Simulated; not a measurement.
Consider the redistribution: `C[Si](C)(C)O` + `C[CH](O)[GaH2]` → `C[Si](C)(O)O` + `C[CH](C)[GaH2]`.

Program: an electronic-structure code. Geometries: PBE0-D4/def2-TZVP. ΔE: electronic, gas phase. CBS: MP2 limit from def2 TZ/QZ plus the TZ coupled-cluster correction, frozen cores. DFT in def2-TZVPP. For Ga outer-core shells are correlated without core-valence functions, which leaves a few kJ/mol of doubt a bond. Scalar relativity is left out up to krypton. Each species was taken in one conformer, which may not be the lowest. Close contacts that the SMILES don't draw, and that count in the energies: Ga···O 2.32 Å in `C[CH](O)[GaH2]`.

Question: Is it downhill or uphill in electronic energy at CCSD(T)/CBS, and by how much? (Estimate.)

Answer: Computed: Downhill: ΔE = -36.8 kcal/mol.

Question: What do these levels give: LDA (SPW92), PBE0-D4, r2SCAN0-D4, B2PLYP, PBE, BLYP, r2SCAN, BHLYP, MP2/def2-SVP, CCSD/def2-SVP, CCSD(T)/def2-SVP, CCSD(T)/def2-TZVPP? (Best estimate.)

Answer: the program gave: LDA (SPW92) -31.7, PBE0-D4 -34.7, r2SCAN0-D4 -36.2, B2PLYP -36.2, PBE -31.9, BLYP -33.1, r2SCAN -34.0, BHLYP -38.0, MP2/def2-SVP -34.8, CCSD/def2-SVP -33.7, CCSD(T)/def2-SVP -32.8, CCSD(T)/def2-TZVPP -36.1 kcal/mol.

Question: What do rigid-rotor, harmonic-oscillator terms from PBE0-D4/def2-TZVP frequencies (298.15 K, 1 bar) make of the CCSD(T)/CBS value? (Best estimate.)

Answer: the program gave: ΔZPE = +0.3 kcal/mol, ΔH = -36.4 kcal/mol, ΔS = 10 J/(mol·K), ΔG = -37.1 kcal/mol. Modes under 50 cm⁻¹ make the entropy rough.

Largest T1 diagnostic among the species: 0.013.

From BLYP to BHLYP (50 % exact exchange), in def2-TZVPP and without D4, ΔE moves by −5.0 kcal/mol. At CCSD(T), def2-SVP lies +4.0 kcal/mol from the extrapolated value and def2-TZVPP +0.6 kcal/mol. Leaving LDA and LC-ωPBE aside and taking each functional with its dispersion term where it has one, the values, not all of them listed here, spread over 6.1 kcal/mol, from BHLYP-D4 to PBE-D4.

Wall-clock times of runs on species here (11 to 15 atoms): PBE-D4/def2-TZVPP single point (4 runs), 2.5 to 8 s each on 2 to 4 threads; BHLYP-D4/def2-TZVPP single point (4 runs), 3.1 to 8.5 s each on 2 to 4 threads; CCSD(T)/def2-SVP single point (4 runs), 7 to 20 s each on 2 to 4 threads; PBE0-D4/def2-TZVP vibrational analysis (4 runs), 75 s to 3 min each on 2 to 4 threads, plus one NVIDIA H100 GPU for 2 of the runs. They ran on AMD EPYC 7R13 or Arm Neoverse V2 (where recorded). Some hosts and some GPUs were shared, so the times are rough. The program was a development build.
